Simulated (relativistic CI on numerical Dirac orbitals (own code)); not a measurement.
## Fr79+: sensitivity of the levels to the model

Base calculation: Dirac-Coulomb-Breit CI, KLI orbitals optimised for each configuration, model QED, unscaled Slater integrals.

Configurations in the expansion (outside the closed core 1s2): 2s²2p⁴, 2s2p⁵, 2p⁶, 2s²2p³3s, 2p⁵3s, 2s²2p³3p, 2p⁵3p, 2s²2p³3d, 2p⁵3d, 2s2p⁴3s, 2s2p⁴3p, 2s2p⁴3d, 2s²2p³4s, 2s²2p³4p, 2s²2p³4d, 2s²2p³4f. Levels of other configurations are missing.

Variants: (1) P86 correlation estimate; (2) configuration mixing switched off; (3) one mean potential for all configurations. Shifts of the energy above 2s²2p⁴ ³P2, in eV, for the lowest level and the first level of each name with at least 55 % of one term (blank where a level changes its place among those of its configuration and J or its character, or is not in the variant):

| Level | Base | Δ(1) | Δ(2) | Δ(3) |
| --- | --- | --- | --- | --- |
| 2s²2p⁴ ³P2 | 0.0 | 0.0 | 0.0 | 0.0 |
| 2s²2p⁴ ¹S0 | 78.4 | 0.0 | +1.8 | 0.0 |
| 2s²2p⁴ ³P1 | 3004.6 | 0.0 | -0.6 | +0.1 |
| 2s²2p⁴ ¹D2 | 3022.6 | 0.0 | -0.6 | +0.1 |
| 2s2p⁵ ³P°2 | 3536.0 | 0.0 | -0.2 | +0.4 |
| 2s2p⁵ ¹P°1 | 3643.8 | 0.0 | +0.3 | +0.4 |
| 2s²2p⁴ ³P0 | 6068.7 | 0.0 | +4.5 | +0.3 |
| 2s2p⁵ ³P°0 | 6558.3 | 0.0 | -0.5 | +0.4 |
| 2s2p⁵ ³P°1 | 6600.7 | 0.0 | -0.3 | +0.4 |
| 2p⁶ ¹S0 | 7226.9 | 0.0 | -6.6 | +0.9 |
| 2s²2p³3p ³P0 | 13031.0 | +1.3 | -0.2 | -1.9 |
| 2s²2p³3d ³P°0 | 13127.1 | +1.1 | -0.3 | -2.8 |
| 2s²2p³3s ³S°1 | 14939.7 | +1.3 | -0.5 | -0.5 |
| 2s²2p³3s ³D°3 | 14948.2 | +1.3 | -0.6 | -0.6 |

At this charge energies of transitions that change n are usually good to better than 1 %, and those within a shell (Δn = 0) to a few per cent.

Ionisation energy from the two ground configurations alone: base 23164.6 eV. The NIST ASD value (theoretical) is 23170 eV.

LS names give the leading component of a level, which can be under half, so a name can repeat, a term be missing and a line seem to break the LS rules.

Time and hardware: 4 timed runs behind this took 0.8 to 0.94 s of wall time each, on one thread (processor not recorded).
